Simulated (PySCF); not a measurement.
Orbital gap (eV) of eight silicon and germanium compounds: PBE beside PBE0, computed with PySCF for isolated molecules in the bases named; differences from unrounded values. The eight are the first of their class met in an unordered collection, after screening for sound electronic states; none was chosen by its value. Each molecule has one DFT geometry for both levels.

```tsv
molecule	basis	PBE0
methylsilylboronic acid (CH₇BO₂Si), SMILES C[SiH2]B(O)O	def2-TZVP	7.93
C2H6FNOSi, SMILES N[SiH2]O/C=C/F	def2-TZVP	6.76
ClFH4SSi2, SMILES F[SiH2]S[SiH2]Cl	def2-TZVP	7.60
C2H8GeO, SMILES C[CH2][GeH2][OH]	def2-TZVP	8.16
C₂H₉NOSi₂, SMILES [SiH3]/N=C\CO[SiH3]	def2-TZVP	5.89
C2H6O2Si, SMILES CC(=O)O[SiH3]	def2-TZVP	8.16
C2H7FOSi2, SMILES C=C[Si@@H](F)O[SiH3]	def2-TZVP	7.34
C2H6ClFSi, SMILES [SiH3]C[C@H](Cl)F	def2-TZVP	9.04
```

Estimate the PBE values and say how PBE differs from PBE0 over the set. (The exact figures need the calculation; the answer reports its results.)


```tsv
molecule	PBE	difference
methylsilylboronic acid (CH₇BO₂Si), SMILES C[SiH2]B(O)O	5.73	-2.20
C2H6FNOSi, SMILES N[SiH2]O/C=C/F	4.64	-2.12
ClFH4SSi2, SMILES F[SiH2]S[SiH2]Cl	5.51	-2.09
C2H8GeO, SMILES C[CH2][GeH2][OH]	5.84	-2.32
C₂H₉NOSi₂, SMILES [SiH3]/N=C\CO[SiH3]	3.47	-2.42
C2H6O2Si, SMILES CC(=O)O[SiH3]	5.34	-2.82
C2H7FOSi2, SMILES C=C[Si@@H](F)O[SiH3]	5.22	-2.12
C2H6ClFSi, SMILES [SiH3]C[C@H](Cl)F	6.52	-2.51
```
PBE lies below PBE0 in 8 and above it in 0 of the eight; the mean signed difference is -2.33 and the largest -2.82 eV.
